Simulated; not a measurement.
Eu2+, 61 electrons, occupied as [Xe] 4f7. Calculated with a radial shooting solver on a logarithmic mesh with Libxc functionals: scalar-relativistic Kohn-Sham, r2SCAN, spin-polarised, spherical densities, finite nucleus; open shells are filled with parallel spins first (spin-orbit coupling, left out, can overturn this in heavy ions); meta-GGA in the generalised Kohn-Sham scheme; Fermi nuclear charge, rms radius 5.1115 fm.

Local quantities along the radius. ELF = 1/(1 + alpha^2) is the electron localisation function; alpha = (tau - tau_W)/tau_unif compares the Pauli kinetic energy density with that of the uniform gas (summed over spins); r v_xc is r times the local exchange-correlation potential of spin up (hartree bohr, multiplicative part alone); s = |grad rho|/(2 (3 pi^2)^(1/3) rho^(4/3)) is the reduced gradient; -r V(r) is the screened charge that the Kohn-Sham potential of spin up presents (atomic units). tau is taken from the large components.

| r (bohr) | ELF | alpha | r v_xc | s | -r V(r) |
|---|---|---|---|---|---|
| 0.001459 | 0.999 | 0.02494 | -0.1478 | 0.7022 | 62.54 |
| 0.001977 | 0.999 | 0.02683 | -0.1782 | 0.6295 | 62.35 |
| 0.00268 | 0.999 | 0.03017 | -0.2175 | 0.5815 | 62.11 |
| 0.003632 | 0.999 | 0.03587 | -0.2668 | 0.5546 | 61.77 |
| 0.004883 | 0.998 | 0.04543 | -0.3249 | 0.5467 | 61.33 |
| 0.006617 | 0.996 | 0.06327 | -0.3944 | 0.5573 | 60.74 |
| 0.008968 | 0.990 | 0.09875 | -0.4724 | 0.5881 | 59.95 |
| 0.01215 | 0.970 | 0.1772 | -0.5582 | 0.6396 | 58.94 |
| 0.01647 | 0.881 | 0.3679 | -0.6436 | 0.7016 | 57.63 |
| 0.02232 | 0.601 | 0.8155 | -0.6106 | 0.7175 | 55.87 |
| 0.03026 | 0.340 | 1.394 | -0.6158 | 0.5614 | 53.71 |
| 0.041 | 0.414 | 1.190 | -0.7368 | 0.3223 | 51.15 |
| 0.05557 | 0.678 | 0.6891 | -0.9875 | 0.2982 | 48.14 |
| 0.07531 | 0.729 | 0.6097 | -1.086 | 0.4236 | 44.44 |
| 0.1013 | 0.469 | 1.064 | -1.018 | 0.4926 | 40.22 |
| 0.1372 | 0.366 | 1.315 | -1.033 | 0.2724 | 35.46 |
| 0.186 | 0.682 | 0.6833 | -1.452 | 0.2613 | 30.70 |
| 0.2521 | 0.689 | 0.6714 | -1.427 | 0.5162 | 25.56 |
| 0.3416 | 0.234 | 1.811 | -1.192 | 0.5136 | 20.45 |
| 0.463 | 0.552 | 0.9002 | -1.540 | 0.1652 | 15.88 |
| 0.6275 | 0.721 | 0.6215 | -1.692 | 0.4121 | 11.60 |
| 0.8504 | 0.432 | 1.146 | -1.432 | 0.6385 | 8.100 |
| 1.152 | 0.378 | 1.282 | -1.340 | 0.5133 | 5.750 |
| 1.562 | 0.644 | 0.7431 | -1.304 | 0.6459 | 4.228 |
| 2.117 | 0.548 | 0.9086 | -0.9472 | 1.216 | 3.170 |
| 2.846 | 0.146 | 2.415 | -0.4511 | 2.648 | 2.482 |
| 3.857 | 0.005 | 14.23 | -0.2875 | 7.221 | 2.289 |
| 5.227 | 0.000 | 150.4 | -0.1017 | 24.08 | 2.102 |

On this mesh the ELF has minima near r = 0.035, 0.12, 0.34, 0.99 bohr, which separate the shells, and maxima near 0.065 (0.74), 0.22 (0.75), 0.63 (0.72), 1.8 (0.65).

Timing: the run behind this needed 0.24 s on one thread of Arm Neoverse V2. The host was shared with other jobs.
